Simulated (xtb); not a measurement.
C₅H₉NO, SMILES CN1CCCC1=O. All values are semi-empirical tight-binding results from xtb (GFN2-xTB unless named), good for trends rather than for accurate numbers. Geometry optimised at GFN2-xTB. Other conformers were not sampled.

Optimised geometry:

```xyz
16

C      2.1067    -0.1059     0.0675
N      0.6935     0.0893    -0.0874
C      0.1584     0.9833    -1.0857
C     -1.3208     1.1032    -0.7028
C     -1.6030    -0.1965     0.0491
C     -0.2403    -0.6268     0.5749
O     -0.0147    -1.4630     1.4204
H      2.5951     0.8306     0.3477
H      2.5528    -0.4751    -0.8604
H      2.2523    -0.8422     0.8564
H      0.2832     0.5536    -2.0896
H      0.6806     1.9440    -1.0579
H     -1.4629     1.9556    -0.0379
H     -1.9596     1.2359    -1.5735
H     -2.3167    -0.0857     0.8626
H     -1.9672    -0.9813    -0.6170
```
Charge 0, spin multiplicity 1.

Computed properties:
- orbital gap: 5.14 eV
- dipole moment: 4.44 D
- zero-point energy: 84.9 kcal/mol
- G − E(el) at 298.15 K (modified RRHO): 65.4 kcal/mol
- static polarisability (D4 model): 69.0 bohr³
- solvation energy, GFN2-xTB/ALPB(water): -5.7 kcal/mol
- solvation energy, GFN2-xTB/ALPB(octanol): -7.6 kcal/mol

Computed IR lines (harmonic; lines under 4 % of the strongest left out, lines within 3 cm⁻¹ merged):
ν (cm⁻¹): 1095 (w), 1276 (w), 1408 (m), 1776 (vs), 2877 (w), 2947 (w), 2950 (w), 2971 (w), 2999 (w), 3020 (w) (against the strongest line: vs over 80 %, s over 45 %, m over 15 %, w over 4 %, vw less)

Computed atomic charges and the Wiberg bond orders between heavy atoms:
charges (e) C1 -0.04, N2 -0.10, C3 0.00, C4 -0.06, C5 -0.09, C6 0.27, O7 -0.44, H8 0.05, H9 0.04, H10 0.08, H11 0.04, H12 0.04, H13 0.05, H14 0.05, H15 0.06, H16 0.06. Bond orders C1–N2 1.00, N2–C3 0.99, C3–C4 1.00, C4–C5 1.01, N2–C6 1.24, C5–C6 0.96, C6–O7 1.69.
